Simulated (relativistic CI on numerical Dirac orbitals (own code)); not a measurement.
# Level scheme of Cf²⁷⁺

These numbers are calculated, not measured: Dirac-Coulomb-Breit CI, KLI orbitals optimised for each configuration, model QED, unscaled Slater integrals (own radial code, finite nucleus).

Configuration list (outside the closed core [Kr] 4d10 4f14): 5s²5p⁶5d³, 5s²5p⁶5d²5f, 5s²5p⁵5d⁴, 5s²5p⁶5d²6s, 5s²5p⁶5d²5g, 5s5p⁶5d⁴, 5s²5p⁶5d²6p, 5s²5p⁶5d5f6s, 5s5p⁶5d³5f, 5s²5p⁶5d6s6p, 5s²5p⁶5d5f², 5s²5p⁶5f³, 5s²5p⁶5f²6s, 5s²5p⁶5f²5g, 5s²5p⁶5f²6p, 5s²5p⁶5d6s², 5s²5p⁶5f6s², 5s²5p⁶5g6s², 5s²5p⁶6s²6p, 5s²5p⁶5d5g², 5s²5p⁶5f5g², 5s²5p⁶5g²6s, 5s²5p⁶5g³, 5s²5p⁶5g²6p, 5p⁶5d⁵, 5p⁵5d⁶, 5s²5p⁶5d5f6p, 5s²5p⁶5f6s6p, 5s²5p⁶5f5g6p, 5s²5p⁶5f6p². Double excitations out of closed p, d and f shells are left out; levels of such configurations are missing from the list, as are those of other unlisted configurations, and high levels can miss mixing partners. These lack a partner that the ground configuration has and come out too high: 5s5p⁶5d³5f.

The lowest level is 5s²5p⁶5d³ ⁴F3/2, with 45 % of that term; Hund's rules for 5s²5p⁶5d³ give ⁴F with J = 3/2, in agreement.

```
No.  Configuration  Term     J  E (cm⁻¹)    %  Landé g  Lifetime (s)
  1      5s²5p⁶5d³    ⁴F   3/2         0   45    0.721              
  2      5s²5p⁶5d³    ⁴F   5/2    116221   82    1.059      2.67e-05
  3      5s²5p⁶5d³    ⁴P   3/2    127800   39    1.184      3.38e-05
  4      5s²5p⁶5d³    ⁴P   1/2    138704   58    1.829      8.83e-05
  5      5s²5p⁶5d³    ²G   7/2    138835   48    1.049      4.77e-03
  6      5s²5p⁶5d³    ²H   9/2    140729   45    1.045      2.12e+01
  7      5s²5p⁶5d³    ²D   5/2    185150   42    1.260      2.28e-04
  8      5s²5p⁶5d³    ⁴F   7/2    251651   65    1.121      1.45e-05
  9      5s²5p⁶5d³    ⁴F   9/2    262736   51    1.139      2.50e-05
 10      5s²5p⁶5d³    ⁴P   3/2    268948   40    1.119      1.23e-05
 11      5s²5p⁶5d³    ²P   1/2    275005   58    1.503      1.88e-05
 12      5s²5p⁶5d³    ⁴P   5/2    278680   39    1.289      2.34e-05
 13      5s²5p⁶5d³    ²H  11/2    284418  100    1.089      6.06e-05
 14      5s²5p⁶5d³    ²D   5/2    296538   45    1.099      3.84e-05
 15      5s²5p⁶5d³    ²F   7/2    299583   79    1.093      4.71e-05
 16      5s²5p⁶5d³    ²D   3/2    336442   77    0.900      2.32e-05
 17      5s²5p⁶5d³    ²G   9/2    396490   50    1.163      1.22e-05
 18      5s²5p⁶5d³    ²D   3/2    421530   45    1.129      1.15e-05
 19      5s²5p⁶5d³    ²D   5/2    442574   60    1.168      9.36e-06
 20     5p⁵5d⁴(3P)   ⁴P°   3/2    951087   21    1.479      2.19e-10
 21     5p⁵5d⁴(5D)   ⁶D°   5/2   1046768   31    1.515      1.97e-10
 22     5p⁵5d⁴(5D)   ⁶D°   7/2   1068155   23    1.328      1.93e-10
 23     5p⁵5d⁴(5D)   ⁴P°   1/2   1068697   28    1.832      8.42e-11
 24     5p⁵5d⁴(3F)   ⁴F°   9/2   1071785   30    1.242      2.60e-10
 25     5p⁵5d⁴(3P)   ²D°   3/2   1074496   26    1.279      2.07e-10
 26     5p⁵5d⁴(3F)   ⁴G°  11/2   1088600   34    1.175      4.61e-10
 27     5p⁵5d⁴(1G)   ²G°   7/2   1089699   24    1.072      1.88e-10
 28     5p⁵5d⁴(5D)   ⁴F°   5/2   1102226   27    1.052      1.46e-10
 29     5p⁵5d⁴(3F)   ⁴D°   3/2   1106043   23    1.452      1.90e-10
 30     5p⁵5d⁴(3F)   ⁴D°   5/2   1117146   26    1.268      1.11e-10
 31     5p⁵5d⁴(3F)   ²G°   9/2   1127906   28    1.144      5.76e-10
 32     5p⁵5d⁴(3F)   ⁴F°   7/2   1132789   27    1.160      3.34e-10
 33     5p⁵5d⁴(3H)   ⁴G°   5/2   1147304   36    0.810      6.90e-12
 34     5p⁵5d⁴(5D)   ⁴D°   1/2   1174311   32    0.804      2.55e-12
 35     5p⁵5d⁴(5D)   ⁶D°   7/2   1174938   29    1.342      1.22e-10
 36     5p⁵5d⁴(5D)   ⁶D°   9/2   1175930   33    1.263      3.54e-10
 37     5p⁵5d⁴(1F)   ²D°   3/2   1175960   30    0.813      4.05e-12
 38     5p⁵5d⁴(5D)   ⁶D°   3/2   1185919   22    1.480      6.75e-11
 39     5p⁵5d⁴(3F)   ⁴D°   1/2   1188640   33    1.418      1.97e-10
 40     5p⁵5d⁴(3F)   ⁴G°  11/2   1193014   28    1.206      3.90e-10
 41     5p⁵5d⁴(3G)   ⁴F°   5/2   1200142   26    1.278      1.81e-10
 42     5p⁵5d⁴(3D)   ⁴D°   7/2   1202263   32    1.151      6.85e-11
 43     5p⁵5d⁴(3G)   ⁴H°  13/2   1207427   47    1.159      2.47e-10
 44     5p⁵5d⁴(3F)   ⁴D°   5/2   1208920   38    1.307      4.07e-11
 45     5p⁵5d⁴(3G)   ⁴F°   7/2   1211466   27    1.173      1.14e-10
```

Energies count from the lowest computed level; ° marks odd parity; lifetimes are radiative, by E1, M1, E2, M2, E3 decay to levels of this space only. Percentages are summed over parent terms; the parents shown are those of the largest component, closed shells are left out there.

The mean weight of the leading LS term, summed over parents, in these 45 levels is 41 %, and that of the leading jj configuration (from the same eigenvectors) 93 %, so jj coupling describes them better and the LS labels are nominal.

At this charge energies of transitions that change n are usually good to better than 1 %, and those within a shell (Δn = 0) to a few per cent. Terms inside the open d or f shell come out 10 to 20 % too wide with unscaled integrals.

LS names give the leading component of a level, which can be under half, so a name can repeat, a term be missing and a line seem to break the LS rules.

The run behind this needed 4 s on one thread of Intel Xeon Platinum 8375C (Ice Lake). The host was shared with other jobs.
